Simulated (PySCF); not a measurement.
## Calculated properties of `S(=O)(/C=C(/C)Cl)(=O)C`

Compound: C4H7ClO2S.
Numbering: `[CH3:1]/[C:2]([Cl:3])=[CH:4]/[S:5]([CH3:6])(=[O:7])=[O:8]` (hydrogens: H9, H10, H11 on C1; H12 on C4; H13, H14, H15 on C6)

Among its groups: C=C double bond, sulfone and C–Cl bond.

From PBE0-D3(BJ)/def2-SVP geometry optimisation, gas phase (PySCF):

```yaml
Point_group: C1
Rotational_constants_A_B_C: 2.513, 0.997, 0.855 GHz
```

**B3LYP/def2-SVPD ground state and vertical TDDFT (core frozen in the response) (PySCF)**

```yaml
Dipole_moment: 5.31 D
HOMO_energy: -8.01 eV
LUMO_energy: -1.74 eV
HOMO–LUMO_gap: 6.27 eV
Lowest_singlet_excitation: 5.46 eV (227 nm, f = 0.007)
Strongest_line_among_the_6_lowest_singlet_transitions: S3 at 6.03 eV (206 nm, f = 0.178)
Static_isotropic_polarisability: 91.9 au
Electronic_spatial_extent_⟨r²⟩_about_the_centre_of_nuclear_charge: 1405 bohr²
```

Monoisotopic mass from the formula: 153.9855 u.

No computed singlet falls in the visible range (750 to 380 nm, 1.65 to 3.26 eV); S1 lies 2.20 eV above its blue end. The largest Löwdin shares of the HOMO are 0.29 on C4, 0.21 on C2, 0.20 on Cl3 and 0.14 on O8. The rotational constants make it an asymmetric top with κ = (2B − A − C)/(A − C) = -0.83, nearer the prolate limit (−1). The polarisability is 13.62 Å³ as a volume (1 au = 0.148185 Å³), or 1.15 au for each of the 80 electrons. With B = h/(8π²I), that is 505.379 GHz u Å² over I, the principal moments of inertia are 201.1, 507.1 and 591.1 u Å² (most abundant isotopes). S1 lies 0.81 eV below the HOMO–LUMO gap; its leading configuration is HOMO−1→LUMO, weight 0.85.

Shape of the structure used: `[CH3:1]/[C:2]([Cl:3])=[CH:4]/[S:5]([CH3:6])(=[O:7])=[O:8]`: C2–C4–S5–C6 -68°.

One conformer stands for the species.

Wall times with 15 atoms in the input: TDDFT B3LYP/def2-SVPD, 44 s; PBE0-D3(BJ)/def2-SVP geometry optimisation, 86 s. They ran on one thread (processor not recorded). This isn't a like-for-like benchmark.
